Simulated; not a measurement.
Two structures, one formula

The two ends of one reaction step of C₂H₈GaN, closed shell (PBE0-D4/def2-TZVP).

A:

Ga1  (-0.604, -1.128, -0.829)
C2  (0.677, 0.795, 1.703)
N3  (-0.752, -2.281, 0.415)
H4  (0.311, -0.230, 1.785)
C5  (-0.273, 0.429, -1.920)
H6  (1.527, 0.837, 1.020)
H7  (-0.118, 1.450, 1.342)
H8  (0.997, 1.140, 2.686)
H9  (-1.137, -3.194, 0.196)
H10  (-0.871, 1.269, -1.565)
H11  (-0.541, 0.217, -2.956)
H12  (0.783, 0.697, -1.876)
(Å)

B:

| atom | x (Å) | y (Å) | z (Å) |
| --- | --- | --- | --- |
| Ga1 | -0.0393 | -0.1270 | 0.0383 |
| C2 | 0.6955 | 1.0434 | 1.4376 |
| N3 | -0.5376 | -1.8073 | 0.5432 |
| H4 | -0.4597 | -2.1626 | 1.4809 |
| C5 | -0.2837 | 0.3460 | -1.8550 |
| H6 | 1.7233 | 1.3283 | 1.1984 |
| H7 | 0.1154 | 1.9666 | 1.5128 |
| H8 | 0.6941 | 0.5564 | 2.4141 |
| H9 | -0.9235 | -2.4949 | -0.0812 |
| H10 | -0.9444 | 1.2112 | -1.9529 |
| H11 | -0.7121 | -0.4790 | -2.4264 |
| H12 | 0.6721 | 0.6187 | -2.3095 |

Program: an electronic-structure code. Basis: def2-TZVPP. Cores are frozen in the correlated methods. Filled d shells of the heavier atoms are correlated. The def2 sets are not built for correlating such inner shells, so the correlated values are less sure here. B3LYP uses VWN-RPA correlation.

(1) Which structure is lower at CCSD(T), and by how much? (Judge from chemistry; the value comes from the calculation.)

T1 diagnostic: at most 0.018.

Answers

(1) The calculation gives: B, by 2.075 eV (electronic energy, against the other). By their contacts, A is a complex of CH₄GaN ([CH3][Ga][NH]) + CH₄ and B is C₂H₈GaN ([CH3][Ga]([CH3])[NH2]).

All methods give the same order:

| method | E(B) − E(A) (eV) |
| --- | --- |
| SPW92 | -2.127 |
| PBE-D4 | -1.869 |
| BLYP-D4 | -1.714 |
| r2SCAN-D4 | -2.033 |
| B97M-V | -1.968 |
| PBE0-D4 | -2.169 |
| B3LYP-D4 | -1.981 |
| r2SCAN0-D4 | -2.257 |
| BHLYP-D4 | -2.298 |
| CAM-B3LYP-D4 | -2.173 |
| wB97X-V | -2.250 |
| wB97M-V | -2.198 |
| B2PLYP | -1.951 |
| PBE-QIDH | -2.251 |
| RPA on PBE | -1.941 |
| HF | -2.498 |
| MP2 | -2.014 |
| CCSD | -2.202 |
| CCSD(T) | -2.075 |

Labels in which every atom is bracketed show which atoms are joined, not bond orders.

For scale, one of the runs: CCSD(T)/def2-TZVPP, 253 basis functions, launched by `dft run in.yaml --threads 8 --pin off --events-out ev --progress --plain --max-ram 19148MiB`. Time: 85 s of wall clock on 8 CPU threads of an AMD EPYC 7R43; the host was shared. Peak host memory: 5.7 GiB.
